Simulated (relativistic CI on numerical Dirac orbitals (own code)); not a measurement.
Sensitivity of the levels of Bk XXXVIII to α and to the nuclear radius

Calculated at this level of theory: Dirac-Coulomb-Breit CI, KLI orbitals optimised for each configuration, derivatives by finite differences, unscaled Slater integrals, QED left out (own radial code, finite nucleus).

Configurations in the expansion (outside the closed core [Kr] 4d10): 4f14, 4f13.5s, 4f12.5s2, 4f13.5p, 4f12.5s.5p, 4f13.5d, 4f12.5p2, 4f12.5s.5d. Levels of other configurations are missing.

With x = (α/α₀)² − 1 an excitation energy changes as ω = ω₀ + qx; K = 2q/ω₀ is the relative enhancement. Terms are leading LS components, so labels can repeat. The field-shift factor is F = δν/δ⟨r²⟩ for the transition from the lowest level.

Lowest level 4f14 1S_0.

```
        Level  ω₀ (cm⁻¹)    q (cm⁻¹)       K  F (GHz/fm²)
4f13.5s 3F°_4    1768643  -1.938e+06   -2.19         6740
4f13.5s 1F°_3    1776688  -1.934e+06   -2.18         6730
4f13.5s 3F°_2    1897554  -1.819e+06   -1.92         6760
4f13.5s 3F°_3    1903792  -1.816e+06   -1.91         6750
 4f13.5p 3D_3    2420085  -1.767e+06   -1.46         1020
 4f13.5p 3G_4    2424491  -1.766e+06   -1.46         1020
 4f13.5p 3G_3    2548622   -1.65e+06   -1.29         1040
 4f13.5p 3F_2    2560491  -1.643e+06   -1.28         1040
 4f13.5p 3G_5    3283747     -495800  -0.302          177
 4f13.5p 1D_2    3288502     -493500    -0.3          178
 4f13.5p 1F_3    3299896     -495600    -0.3          179
 4f13.5p 3F_4    3311992     -494200  -0.298          178
 4f13.5p 3D_1    3400985     -376800  -0.222          196
 4f13.5p 3G_4    3418569     -376600   -0.22          196
 4f13.5p 3F_2    3429029     -377300   -0.22          197
 4f13.5p 3F_3    3438640     -375900  -0.219          197
4f12.5s2 3H_6    3615932  -3.905e+06   -2.16        13600
4f12.5s2 3F_4    3630906  -3.907e+06   -2.15        13600
4f12.5s2 1D_2    3681447  -3.902e+06   -2.12        13600
4f12.5s2 3H_5    3739208  -3.787e+06   -2.03        13600
4f12.5s2 1G_4    3756693  -3.786e+06   -2.02        13600
4f12.5s2 3F_3    3761167  -3.786e+06   -2.01        13600
4f12.5s2 3P_0    3763693  -3.893e+06   -2.07        13600
```

At this charge energies of transitions that change n are usually good to better than 1 %, and those within a shell (Δn = 0) to a few per cent.
